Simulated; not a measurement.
Isoelectronic series with 51 electrons, all held in the configuration [Kr] 4d10 4f5, which need not be the ground one along the series. All-electron calculation, Dirac Kohn-Sham, PBE, spin-unpolarised, spherical densities, point nucleus; open shells fill j = l - 1/2 first. Program: a radial shooting solver on a logarithmic mesh with Libxc functionals. Total energies (hartree) and orbital eigenvalues (hartree) (* marks an orbital that is empty in some or all of the ions):

| ion | E (hartree) | 5p1/2* | 4f7/2* | 5s1/2* | 4f5/2 | 4d5/2 | 4d3/2 | 4p3/2 |
|---|---|---|---|---|---|---|---|---|
| Tb14+ | -11657.4311 | -9.20854 | -9.83135 | -10.18584 | -9.87528 | -15.31141 | -15.55800 | -20.02212 |
| Dy15+ | -12095.3037 | -10.22877 | -11.15348 | -11.26122 | -11.20414 | -16.87009 | -17.14199 | -21.76676 |
| Ho16+ | -12542.5779 | -11.29718 | -12.54534 | -12.38520 | -12.60336 | -18.49712 | -18.79622 | -23.58254 |
| Er17+ | -12999.3332 | -12.41366 | -14.00593 | -13.55766 | -14.07194 | -20.19171 | -20.51999 | -25.46867 |
| Tm18+ | -13465.6530 | -13.57815 | -15.53439 | -14.77856 | -15.60907 | -21.95325 | -22.31276 | -27.42456 |
| Yb19+ | -13941.6242 | -14.79068 | -17.13002 | -16.04794 | -17.21408 | -23.78122 | -24.17412 | -29.44974 |
| Lu20+ | -14427.3377 | -16.05134 | -18.79222 | -17.36587 | -18.88641 | -25.67521 | -26.10373 | -31.54385 |
| Hf21+ | -14922.8885 | -17.36025 | -20.52047 | -18.73251 | -20.62558 | -27.63487 | -28.10136 | -33.70661 |
| Ta22+ | -15428.3756 | -18.71757 | -22.31434 | -20.14802 | -22.43119 | -29.65993 | -30.16680 | -35.93782 |
| W23+ | -15943.9022 | -20.12350 | -24.17345 | -21.61264 | -24.30288 | -31.75012 | -32.29992 | -38.23731 |
| Re24+ | -16469.5760 | -21.57827 | -26.09745 | -23.12659 | -26.24038 | -33.90526 | -34.50061 | -40.60497 |
| Os25+ | -17005.5093 | -23.08214 | -28.08605 | -24.69018 | -28.24340 | -36.12516 | -36.76881 | -43.04073 |
| Ir26+ | -17551.8191 | -24.63541 | -30.13898 | -26.30370 | -30.31175 | -38.40969 | -39.10448 | -45.54455 |
| Pt27+ | -18108.6278 | -26.23838 | -32.25603 | -27.96749 | -32.44521 | -40.75871 | -41.50759 | -48.11641 |
| Hg29+ | -19254.2569 | -29.59487 | -36.68160 | -31.44739 | -36.90685 | -45.64984 | -46.51622 | -53.46429 |
| Tl30+ | -19843.3496 | -31.34914 | -38.98977 | -33.26430 | -39.23474 | -48.19178 | -49.12179 | -56.24039 |
| Pb31+ | -20443.4859 | -33.15466 | -41.36131 | -35.13312 | -41.62720 | -50.79787 | -51.79494 | -59.08467 |
| Bi32+ | -21054.8177 | -35.01187 | -43.79609 | -37.05430 | -44.08413 | -53.46807 | -54.53574 | -61.99720 |
| Po33+ | -21677.5039 | -36.92124 | -46.29397 | -39.02835 | -46.60544 | -56.20232 | -57.34426 | -64.97807 |
| At34+ | -22311.7107 | -38.88327 | -48.85483 | -41.05579 | -49.19106 | -59.00060 | -60.22059 | -68.02738 |
| Rn35+ | -22957.6123 | -40.89851 | -51.47856 | -43.13720 | -51.84092 | -61.86287 | -63.16484 | -71.14525 |
| Fr36+ | -23615.3913 | -42.96750 | -54.16506 | -45.27315 | -54.55497 | -64.78910 | -66.17712 | -74.33177 |

Estimate the row of Au28+.

Answer. E (hartree) -18676.0627; 5p1/2* -27.89141; 4f7/2* -34.43696; 5s1/2* -29.68192; 4f5/2 -34.64363; 4d5/2 -43.17213; 4d3/2 -43.97817; 4p3/2 -50.75631.

Run times: 23 timed runs behind this needed 0.12 to 0.13 s of wall time each (median 0.12 s), on one thread (processor not recorded).
